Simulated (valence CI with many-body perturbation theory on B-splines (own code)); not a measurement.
# Mc CII: electric-dipole lines

Method: valence CI with perturbative core correlation (CI+MBPT): four valence electrons over a frozen Dirac-Fock core [Ne], radial functions for each j: 11 s, 11 p, 9 d, 7 f, 5 g, 2 h, 1 i, with the one-electron correlation potential Σ1, the two-electron term Σ2, the three-electron term Σ3, Breit, model QED; selected CI, second order for the rest (own B-spline code, finite nucleus).

No measured spectrum was set against this ion. As an estimate, large intervals hold to a few tenths of a per cent, small ones and those within an open d or f shell to about a per cent. The start configuration was taken from a lighter ion of the sequence.

Lines 151 to 200 of 245 in falling wavelength, among levels below 636.29 Ry, chosen from the strongest by gf and those to the six lowest levels. Wavelengths and rates use the calculated energies. Electric multipoles are in the length gauge, E1 and E2 with the static RPA response of the core. Weak lines are less certain than strong ones. Lines between different terms over intervals too small for the method are left out, as are lines whose strength nearly cancels. The highest levels of a list are the least certain.

Levels are named by their leading jj configuration (3d3/2^4 stands for four electrons in 3d with j = 3/2), which in mixed levels can hold well under half, so a name can repeat and another be missing. Letters in brackets count levels of one name in rising energy.

```tsv
λ vac (nm)	Upper	Lower	A (s⁻¹)	S (a.u.) with core polarisation	S without
0.3150	(3s 3p1/2 3p3/2 3d3/2) J=2 [d]	(3s^2 3p1/2 3d3/2) J=2	1.20e+14	9.29e-03	9.39e-03
0.3149	(3s 3p1/2 3p3/2 3d3/2) J=3 [c]	(3s 3p1/2^2 3p3/2) J=2	1.09e+14	1.17e-02	1.19e-02
0.3147	(3s 3p1/2 3p3/2 3d3/2) J=1 [c]	(3s 3p1/2^2 3p3/2) J=2	1.27e+14	5.85e-03	5.91e-03
0.3147	(3s^2 3d3/2 3d5/2) J=3	(3s^2 3p1/2 3d5/2) J=3	2.53e+14	2.72e-02	2.75e-02
0.3145	(3s 3p1/2 3d3/2^2) J=1 [a]	(3s 3p1/2^2 3d3/2) J=2	1.57e+14	7.24e-03	7.33e-03
0.3144	(3s 3p1/2 3p3/2 3d3/2) J=1 [d]	(3s^2 3p1/2 3d3/2) J=2	2.49e+12	1.15e-04	1.16e-04
0.3142	(3s^2 3d3/2 3d5/2) J=3	(3s^2 3p1/2 3d5/2) J=2	1.34e+14	1.44e-02	1.45e-02
0.3140	(3s 3p1/2 3p3/2 3d3/2) J=2 [d]	(3s 3p1/2^2 3p3/2) J=1	1.25e+14	9.52e-03	9.63e-03
0.3140	(3s 3p1/2 3p3/2 3d3/2) J=2 [c]	(3s 3p1/2^2 3p3/2) J=2	2.75e+14	2.10e-02	2.12e-02
0.3138	(3s^2 3p3/2 3d3/2) J=1	(3s^2 3p1/2 3p3/2) J=2	2.69e+13	1.23e-03	1.24e-03
0.3137	(3s^2 3p3/2 3d3/2) J=2	(3s^2 3p1/2 3p3/2) J=2	3.64e+14	2.78e-02	2.81e-02
0.3136	(3s^2 3d3/2 3d5/2) J=4	(3s^2 3p1/2 3d5/2) J=3	3.25e+14	4.45e-02	4.50e-02
0.3134	(3s^2 3d3/2 3d5/2) J=2	(3s^2 3p1/2 3d5/2) J=3	9.02e+13	6.86e-03	6.93e-03
0.3134	(3s 3p1/2 3d3/2^2) J=1 [b]	(3s 3p1/2^2 3d3/2) J=2	4.62e+13	2.11e-03	2.13e-03
0.3134	(3s 3p1/2 3p3/2 3d3/2) J=1 [d]	(3s 3p1/2^2 3p3/2) J=1	4.38e+14	2.00e-02	2.02e-02
0.3134	(3s 3p1/2 3d3/2^2) J=0	(3s 3p1/2^2 3d3/2) J=1	3.48e+14	5.28e-03	5.33e-03
0.3133	(3s 3p1/2 3d3/2^2) J=1 [a]	(3s 3p1/2^2 3d3/2) J=1	1.17e+14	5.35e-03	5.40e-03
0.3132	(3s^2 3d3/2^2) J=0 [b]	(3s^2 3p1/2 3d3/2) J=1	7.44e+14	1.13e-02	1.14e-02
0.3130	(3s^2 3d3/2 3d5/2) J=2	(3s^2 3p1/2 3d5/2) J=2	2.93e+14	2.22e-02	2.24e-02
0.3128	(3s^2 3d3/2^2) J=0 [a]	(3s 3p1/2^2 3p3/2) J=1	3.12e+14	4.71e-03	4.77e-03
0.3128	(3s^2 3p3/2 3d3/2) J=1	(3s^2 3p1/2 3p3/2) J=1	3.81e+14	1.73e-02	1.75e-02
0.3128	(3s 3p1/2 3d3/2^2) J=2 [b]	(3s 3p1/2^2 3d3/2) J=2	3.96e+14	2.99e-02	3.02e-02
0.3127	(3s^2 3p3/2 3d3/2) J=0	(3s^2 3p1/2 3p3/2) J=1	3.16e+14	4.77e-03	4.83e-03
0.3127	(3s^2 3p3/2 3d3/2) J=2	(3s^2 3p1/2 3p3/2) J=1	1.30e+14	9.84e-03	9.94e-03
0.3126	(3s^2 3p1/2 3d3/2) J=1	(3s^2 3p1/2^2) J=0	4.53e+14	2.05e-02	2.07e-02
0.3123	(3s^2 3d3/2 3d5/2) J=1	(3s^2 3p1/2 3d5/2) J=2	3.63e+14	1.64e-02	1.66e-02
0.3122	(3s 3p1/2 3d3/2^2) J=1 [b]	(3s 3p1/2^2 3d3/2) J=1	3.23e+14	1.46e-02	1.47e-02
0.3116	(3s 3p1/2 3d3/2^2) J=2 [b]	(3s 3p1/2^2 3d3/2) J=1	8.09e+13	6.04e-03	6.10e-03
0.3110	(3s 3p1/2 3p3/2 3d3/2) J=2 [d]	(3s 3p1/2^2 3p3/2) J=2	1.11e+14	8.26e-03	8.34e-03
0.3104	(3s 3p1/2 3p3/2 3d3/2) J=1 [d]	(3s 3p1/2^2 3p3/2) J=2	3.24e+12	1.43e-04	1.45e-04
0.3092	(3s^2 3d3/2^2) J=2	(3s^2 3p1/2 3d3/2) J=2	1.92e+14	1.40e-02	1.42e-02
0.3082	(3s^2 3d3/2^2) J=2	(3s 3p1/2^2 3p3/2) J=1	4.09e+10	2.95e-06	3.04e-06
0.3053	(3s^2 3d3/2^2) J=2	(3s 3p1/2^2 3p3/2) J=2	4.52e+12	3.17e-04	3.20e-04
0.3047	(3s^2 3d3/2^2) J=0 [b]	(3s 3p1/2^2 3p3/2) J=1	1.69e+12	2.36e-05	2.39e-05
0.2793	(3s 3p1/2 3p3/2 3d5/2) J=2 [a]	(3s^2 3p1/2 3d3/2) J=2	1.64e+10	8.84e-07	8.93e-07
0.2785	(3s 3p1/2 3p3/2 3d5/2) J=2 [a]	(3s 3p1/2^2 3p3/2) J=1	1.39e+11	7.41e-06	7.49e-06
0.2783	(3s 3p1/2 3p3/2 3d5/2) J=3 [a]	(3s^2 3p1/2 3d3/2) J=2	8.07e+09	6.01e-07	6.08e-07
0.2772	(3s 3p1/2 3p3/2 3d5/2) J=3 [b]	(3s^2 3p1/2 3d3/2) J=2	1.03e+09	7.62e-08	7.69e-08
0.2768	(3s 3p1/2 3p3/2 3d5/2) J=1 [a]	(3s^2 3p1/2 3d3/2) J=2	2.14e+11	6.73e-06	6.80e-06
0.2762	(3s 3p1/2 3p3/2 3d5/2) J=2 [b]	(3s^2 3p1/2 3d3/2) J=2	8.37e+11	4.36e-05	4.40e-05
0.2761	(3s 3p1/2 3p3/2 3d5/2) J=2 [a]	(3s 3p1/2^2 3p3/2) J=2	7.62e+11	3.96e-05	4.00e-05
0.2760	(3s 3p1/2 3p3/2 3d5/2) J=1 [a]	(3s 3p1/2^2 3p3/2) J=1	8.91e+11	2.77e-05	2.80e-05
0.2756	(3s 3p1/2 3p3/2 3d5/2) J=3 [c]	(3s^2 3p1/2 3d3/2) J=2	3.90e+10	2.82e-06	2.85e-06
0.2754	(3s 3p1/2 3p3/2 3d5/2) J=2 [b]	(3s 3p1/2^2 3p3/2) J=1	6.03e+11	3.11e-05	3.14e-05
0.2752	(3s 3p1/2 3p3/2 3d5/2) J=3 [a]	(3s 3p1/2^2 3p3/2) J=2	3.29e+11	2.37e-05	2.39e-05
0.2744	(3s 3p1/2 3p3/2 3d5/2) J=1 [b]	(3s 3p1/2^2 3p3/2) J=1	2.32e+11	7.10e-06	7.18e-06
0.2742	(3s^2 3p3/2 3d5/2) J=2	(3s^2 3p1/2 3p3/2) J=2	3.62e+11	1.84e-05	1.86e-05
0.2741	(3s 3p1/2 3p3/2 3d5/2) J=3 [b]	(3s 3p1/2^2 3p3/2) J=2	5.55e+09	3.95e-07	4.00e-07
0.2739	(3s 3p1/2 3p3/2 3d5/2) J=2 [c]	(3s^2 3p1/2 3d3/2) J=2	3.42e+10	1.73e-06	1.75e-06
0.2737	(3s 3p1/2 3p3/2 3d5/2) J=3 [d]	(3s^2 3p1/2 3d3/2) J=2	1.37e+09	9.74e-08	9.75e-08
```

The calculation behind this took 3.2 min on one thread of Arm Neoverse V2. The host was shared with other jobs, which can slow a run.
